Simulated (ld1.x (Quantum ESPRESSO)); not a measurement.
## carbon (C): TM pseudisation with LDA (PZ), fully relativistic reference atom.

| Property | Result |
| --- | --- |
| Element | carbon |
| Generator | ld1.x (Quantum ESPRESSO) 7.5 |
| Type | norm-conserving Troullier–Martins (Kleinman–Bylander form) |
| Functional | LDA (PZ) |
| Relativity | fully relativistic |
| Frozen core | [He] |
| Valence charge | 4 |
| Reference configuration | 2s2 2p1.5 (charge +0.5) |
| Partial waves | 2p (bound): rc 3.05 bohr; 3d channel at 0.05 Ry: rc 2.70 bohr; 2s (bound): rc 0.80 bohr |
| Local potential | the s channel |
| Core correction | Bessel-smoothed model core inside 0.85 bohr |

Open shells are filled in proportion to 2j + 1 (rel_dist='average').

Calculated quality:

```json
{
 "Cutoffs needed": "100 Ry and 230 Ry (the cutoffs (Ry, on a coarse ladder) from which the occupation-weighted sum of valence levels, in a spherical-Bessel basis at the reference potential, stays within 10 and 1 mRy of its value at 400 Ry)",
 "Ghost test": "no extra level below or beside the all-electron valence levels (p1/2, p3/2, d3/2, d5/2, s, f tested) (spherical-Bessel basis up to 400 Ry, 20 bohr box)",
 "Largest excitation error": "+838 meV (all-electron minus pseudo) for 2s2 2p0, out of 7 test configurations"
}
```

Generation and tests took about 0.84 s on one core of a shared server CPU.
